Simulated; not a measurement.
Gas-phase electronic energies from the program, PBE0-D4/def2-TZVP geometries. CCSD(T)/CBS is the MP2 limit (def2-TZVPP, def2-QZVPP) plus CCSD(T) − MP2 in def2-TZVPP, frozen cores. Functionals use def2-TZVPP. Each species was taken in one conformer, which may not be the lowest.

Consider the redistribution: `CSB[SiH2]O` + `O[SiH]([SiH3])S` → `CSBO` + `O[SiH2][SiH]([SiH3])S`.

| level | ΔE (kJ/mol) |
| --- | --- |
| r2SCAN-D4 | -36.6 |
| PBE0-D4 | -43.8 |
| ωB97X-V | -37.4 |
| PBE0 | -41.7 |

Problem. What does CCSD(T)/CBS give? (Estimate.)

Solution. The program gave: -33.2 kJ/mol. The listed levels differ from it by -3.4, -10.6, -4.2, -8.5 kJ/mol.

Largest T1 diagnostic among the species: 0.014.

In def2-TZVPP, CCSD(T) changes the Hartree–Fock value by −3.6 kJ/mol (the triples alone add −0.7 kJ/mol) and MP2 changes it by −3.2 kJ/mol. The D4 term adds −3.4 kJ/mol with B3LYP and −2.1 kJ/mol with PBE0; it sums over pairs of atoms, weighted by their polarisabilities, and B3LYP, whose exchange is more repulsive, gets the larger term.

CCSD(T)/CBS has its own doubt, a few kJ/mol and more with outer-core shells, so smaller differences from it don't rank the levels.

B3LYP here is the variant with VWN-RPA as its local correlation; programs differ in this.

Wall-clock times of runs on species here (9 to 13 atoms): PBE0-D4/def2-TZVPP single point (4 runs), 2.4 to 6 s each; CCSD(T)/def2-TZVPP single point (4 runs), 57 s to 16 min each. They ran on 2 to 4 threads of various AMD EPYC and Arm Neoverse processors. The hosts were shared, and the program was a development build.
